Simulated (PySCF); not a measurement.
Spectra and structures to be paired. Computed with TDDFT B3LYP/def2-SVPD, vertical, gas phase, core orbitals frozen in the response (PySCF). Geometries: GFN2-xTB; one conformer of each isolated species. Triplets are in the Tamm–Dancoff approximation.

A. `CN1C=C(Cl)N=N1`
B. `N#Cc1cocp1`
C. `C[C@@H]1CCO[SiH2]1`
D. `C/C=P/N(C)CC`
E. `Cn1nncc1Cl`

Lowest singlet levels (six at most, fewer where fewer were computed) with oscillator strengths:

1. 5.54 eV (f 0.004); 6.25 eV (f 0.000); 6.38 eV (f 0.147); 6.60 eV (f 0.001); 6.68 eV (f 0.007); 6.76 eV (f 0.000); T1 4.57 eV
2. 4.47 eV (f 0.187); 5.06 eV (f 0.007); 5.23 eV (f 0.029); 5.70 eV (f 0.029); 5.97 eV (f 0.004); 6.10 eV (f 0.001); T1 2.67 eV
3. 5.15 eV (f 0.012); 5.49 eV (f 0.070); 5.85 eV (f 0.091); 5.92 eV (f 0.009); 6.09 eV (f 0.005); 6.17 eV (f 0.000); T1 3.37 eV
4. 5.62 eV (f 0.004); 5.98 eV (f 0.075); 6.49 eV (f 0.005); 6.72 eV (f 0.001); 6.83 eV (f 0.006); 6.93 eV (f 0.035); T1 4.43 eV
5. 6.63 eV (f 0.003); 6.89 eV (f 0.013); 7.01 eV (f 0.014); 7.19 eV (f 0.014); 7.78 eV (f 0.006); 7.86 eV (f 0.008); T1 6.38 eV

Question: Which spectrum belongs to which structure?

Answer: 1 = E, 2 = D, 3 = B, 4 = A, 5 = C.
- A: S1 at 5.62 eV, HOMO-1→LUMO (99%); Löwdin shares by element: HOMO carbon 39% or more, chlorine 28%, nitrogen 15% or more (atoms not listed hold the other 18%); LUMO nitrogen 57%, carbon 19% or more (atoms not listed hold the other 23%); HOMO -7.21 and LUMO -0.74 eV; point group Cs.
- B: S1 at 5.15 eV, HOMO→LUMO+1 (48%), HOMO-1→LUMO (31%), HOMO→LUMO (14%); Löwdin shares by element: HOMO carbon 52% or more, phosphorus 24%, oxygen 8% (atoms not listed hold the other 16%); LUMO carbon 39% or more, phosphorus 39%, oxygen 14%; HOMO -7.54 and LUMO -1.87 eV; point group Cs, 1 of its 6 listed states under f = 0.0005.
- C: S1 at 6.63 eV, HOMO→LUMO (92%); Löwdin shares by element: HOMO oxygen 48%, carbon 11% or more, silicon 11%, hydrogen 7% or more (atoms not listed hold the other 22%); LUMO silicon 32%, hydrogen 23% or more, oxygen 9% (atoms not listed hold the other 36%); HOMO -7.57 and LUMO 0.11 eV.
- D: S1 at 4.47 eV, HOMO→LUMO (93%); Löwdin shares by element: HOMO carbon 37% or more, nitrogen 27%, phosphorus 15% (atoms not listed hold the other 20%); LUMO phosphorus 43%, carbon 30% or more, nitrogen 10% (atoms not listed hold the other 16%); HOMO -5.51 and LUMO -0.80 eV.
- E: S1 at 5.54 eV, HOMO-1→LUMO (99%); Löwdin shares by element: HOMO carbon 44% or more, nitrogen 22% or more, chlorine 20%; LUMO nitrogen 60%, carbon 19% or more (atoms not listed hold the other 21%); HOMO -7.36 and LUMO -0.58 eV; point group Cs, 2 of its 6 listed states under f = 0.0005.
A and E have S1 within 0.08 eV of each other; their strongest listed levels stand at 5.98 eV (f 0.075) and 6.38 eV (f 0.147).

Timing: 5 timed runs behind this (TDDFT B3LYP/def2-SVPD; inputs of 9 to 19 atoms) needed 17 s to 2.2 min of wall time each (median 23 s), on one thread of various AMD EPYC, Arm Neoverse and Intel Xeon processors (where recorded). Some hosts were shared with other jobs.
